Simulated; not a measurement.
Reactions of `B[SiH](F)Br`.

Computed with an electronic-structure code on PBE0-D4/def2-TZVP structures; ΔE is electronic, products minus reactants. CCSD(T)/CBS adds triple-zeta CCSD(T) − MP2 to the extrapolated MP2 energy (def2 sets, frozen cores). This one scheme is used for every species. DFT in def2-TZVPP. For As, Br, Ga outer-core shells are correlated without core-valence functions, which leaves a few kJ/mol of doubt a bond. Scalar relativity is left out up to krypton. One conformer a species, not always the lowest. Close contacts that the SMILES don't draw, and that count in the energies: Br···B 2.66 Å in `B[SiH](F)Br`.

| reaction | CCSD(T)/CBS(def2) (kJ/mol) |
| --- | --- |
| `B[SiH](F)Br` + `O[SiH2][SiH](O)Cl` → `B[SiH2]Br` + `O[Si@H](Cl)[Si@@H](O)F` | ? |
| `B[SiH](F)Br` + `CC` → `CC[SiH](F)Br` + BH₃ | -25 |
| `B[SiH](F)Br` + `CN[AsH]N` → `CN[SiH](F)Br` + `B[AsH]N` | -139 |
| `B[SiH](F)Br` + `C=[CH][AlH][CH2][SiH3]` → `C=C[SiH](F)Br` + `[BH2][AlH][CH2][SiH3]` | 5 |
| `B[SiH](F)Br` + `[SiH3]NCS` → `F[SiH](Br)N[SiH3]` + `BCS` | ? |
| `B[SiH](F)Br` + `C[CH2][Ga]([OH])[F]` → `[BH2][Ga]([OH])[F]` + `CC[SiH](F)Br` | -40 |
| `B[SiH](F)Br` + H₂O → `B[SiH](O)F` + HBr | -2 |
| `B[SiH](F)Br` + `N[SiH2][AlH2]` → `N[SiH2][SiH](F)Br` + `[BH2][AlH2]` | 6 |

(1) Fill in the missing values. (An estimate is asked.)

Largest T1 diagnostic: 0.014, for `B[AsH]N`.

## Answers

(1) The program gave: `B[SiH](F)Br` + `O[SiH2][SiH](O)Cl` → `B[SiH2]Br` + `O[Si@H](Cl)[Si@@H](O)F`: -17.6 kJ/mol; `B[SiH](F)Br` + `[SiH3]NCS` → `F[SiH](Br)N[SiH3]` + `BCS`: -181.2 kJ/mol.

Wall times of runs on species here (2 to 14 atoms): PBE0-D4/def2-TZVPP single point (24 runs), 0.2 to 6.5 s each on 2 to 4 threads; PBE0-D4/def2-TZVP vibrational analysis (17 runs), 0.8 s to 3.6 min each on 2 to 4 threads, plus one NVIDIA H100 GPU for one of the runs. They ran on various AMD EPYC, Arm Neoverse and Intel Xeon processors (where recorded). Some hosts and some GPUs were shared with other jobs. The program was a development build.
